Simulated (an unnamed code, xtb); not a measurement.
Pair of molecules: HF (SMILES F) (first 2 atoms) with C3H6O (SMILES CC(C)=O); geometry from B3LYP-D3(BJ)/def2-TZVP.
(charge 0, multiplicity 1):
```xyz
12

F      0.548    -0.266     0.370
H     -0.028    -0.299     1.130
C      1.322     0.035     3.554
C     -0.162    -0.208     3.581
C     -0.826    -0.279     4.929
O     -0.816    -0.340     2.562
H      1.513     1.065     3.870
H      1.829    -0.614     4.271
H      1.724    -0.111     2.555
H     -1.908    -0.296     4.819
H     -0.499    -1.189     5.440
H     -0.520     0.562     5.554
```

Interaction energies are E(AB) − E(A) − E(B) at the monomers' geometry in the complex; basis-set methods are counterpoise corrected.

Cores are frozen in the correlated methods. CBS: X⁻³ extrapolation of the correlation energy, Hartree–Fock from the larger set.

Programs: unnamed code (Gaussian basis) for Hartree–Fock, density functionals and correlated methods; xtb for the GFN methods. Each number belongs to the level named beside it.

Q: What is the computed interaction energy (wB97M-V/def2-TZVPPD)?

A: -11.9 kcal/mol

Q: Estimate the interaction energy that GFN1-xTB returns for this input.

A: -10.6 kcal/mol

Q: What interaction energy does MP2/CBS(aug-cc-pVDZ, aug-cc-pVTZ) + ΔCCSD(T)/aug-cc-pVDZ give?

A: -11.1 kcal/mol

The unnamed code is a quantum-chemistry and plane-wave program.
